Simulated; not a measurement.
Correlation energies from several functionals, in hartree. Species: Be3+ 1s1; Ac3+ [Rn]; Ne [Ne]; Pb3+ [Xe] 4f14 5d10 6s1; Eu2+ [Xe] 4f7. Calculated with a radial shooting solver on a logarithmic mesh with Libxc functionals: non-relativistic Kohn-Sham, PBE, spin-polarised, spherical densities, point nucleus. Every spin shell is full or empty, so the densities are truly spherical. Functionals are evaluated on that one density, not self-consistently.

functional        Be3+     Ac3+        Ne     Pb3+     Eu2+
PW92         -0.037695  -9.1867  -0.74030  -8.4093  -6.1122
PZ           -0.037855  -9.1979  -0.73766  -8.4161  -6.1051
Wigner               0  -4.6735  -0.51481  -4.2861  -3.2200
Chachiyo     -0.037297  -9.0911  -0.72476  -8.3196  -6.0302
LYP                  0  -4.7394  -0.38302  -4.3572  -3.2035
P86          0.0048205  -6.0976  -0.38520  -5.5539  -3.9385
PW91        -0.0080322  -5.8217  -0.37838  -5.3119  -3.7618
AM05         -0.032907  -8.6727  -0.66533  -7.9326  -5.7268
OP (B88)             0  -4.6595  -0.37738  -4.2827  -3.1279
TPSS                 0  -5.4239  -0.35036  -4.9465  -3.4913
revTPSS              0  -5.4665  -0.36123  -4.9845  -3.5257
SCAN                 0  -5.4476  -0.34404  -4.9670  -3.5192
r2SCAN               0  -5.4690  -0.34622  -4.9813  -3.5356
B95                  0  -6.7839  -0.38777  -6.1610  -4.3116

Time and hardware: 5 timed runs behind this took 0.11 to 0.44 s of wall time each (median 0.4 s), on one thread (processor not recorded).
